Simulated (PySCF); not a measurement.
**Vertical ionisation of several complexes**

Computed with PySCF 2.14.0, PBE0, def2-SVP on the ligands and scalar-relativistic core potentials on the metal (def2; Stuttgart 1997 for actinides; CRENBL for Ra), no spin-orbit coupling, vacuum. One electron is taken off at the relaxed geometry; the lower of the one or two spin states computed is given. Charges are Mulliken's.

```json
{"compound": "Tl(CN)3", "state": "singlet", "point group": "D3h", "M–first ligand (Å)": "2.126", "ionisation energy (eV)": "12.25", "−ε(HOMO) (eV)": "10.39", "state after": "doublet", "change of charge on M (e)": "0.15", "spin on M after (e)": "0.02"}
{"compound": "PbF4", "state": "singlet", "point group": "Td", "M–first ligand (Å)": "2.004", "ionisation energy (eV)": "14.16", "−ε(HOMO) (eV)": "11.80", "state after": "doublet", "change of charge on M (e)": "0.19", "spin on M after (e)": "-0.12"}
{"compound": "AcH3(H2O)", "state": "singlet", "point group": "Cs", "M–first ligand (Å)": "2.217", "ionisation energy (eV)": "7.84", "−ε(HOMO) (eV)": "5.86", "state after": "doublet", "change of charge on M (e)": "0.56", "spin on M after (e)": "0.08"}
{"compound": "Ra(NO3)2", "state": "singlet", "point group": "D2d", "M–first ligand (Å)": "2.693", "ionisation energy (eV)": "9.70", "−ε(HOMO) (eV)": "7.82", "state after": "doublet", "change of charge on M (e)": "0.16", "spin on M after (e)": "-0.01"}
{"compound": "Y(OH)3", "state": "singlet", "point group": "D3h", "M–first ligand (Å)": "2.027", "ionisation energy (eV)": "9.67", "−ε(HOMO) (eV)": "7.60", "state after": "doublet", "change of charge on M (e)": "0.29", "spin on M after (e)": "-0.14"}
```

Task: What follows for compound Pb(SH)4, state singlet, point group S4, M–first ligand (Å) 2.511?

Result: ionisation energy (eV): 9.25, −ε(HOMO) (eV): 7.54, state after: doublet, change of charge on M (e): 0.01, spin on M after (e): -0.08.

One start shape was tried for each compound. Distances are means of the shortest metal–ligand contacts. Open shells may have lower solutions than those found.

Timing: 18 timed runs behind this (inputs of 5 to 9 atoms) needed 2 to 65 s of wall time each (median 17 s), on 2 to 4 threads of various Arm Neoverse and Intel Xeon processors. The hosts were shared, so the times are rough.
